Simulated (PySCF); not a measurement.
How the electrostatic solvation energy scales with the dielectric constant

System: C2H9AlN (SMILES [CH3][Al+]([CH3])<-[NH3]), charge +1, singlet, geometry from GFN2-xTB (such geometries of metal compounds can be far from the true shape). Level: B3LYP/6-31G (PySCF). Sums are taken with unrounded values, so a last digit can differ.

IEF-PCM at a fixed geometry gives E(solvent) - E(gas) = -63.10 kcal/mol in acetonitrile (ε = 35.688). Other solvents: 2-propanol (ε = 19.264), tetrahydrofuran (ε = 7.4257).

**Question.** Estimate the other solvents by scaling with f(ε) = 1 - 1/ε (Born, for a charge).

**Answer.** f = 0.9720 for acetonitrile; each estimate is -63.10 × f(ε)/0.9720.
| solvent | f(ε) | estimate (kcal/mol) | IEF-PCM run (kcal/mol) |
|---|---|---|---|
| 2-propanol | 0.9481 | -61.55 | -61.43 |
| tetrahydrofuran | 0.8653 | -56.17 | -55.73 |
A sphere with this energy has the Born radius q²f/(2|ΔE|) = 2.56 Å. Cavity and dispersion terms are in neither column.
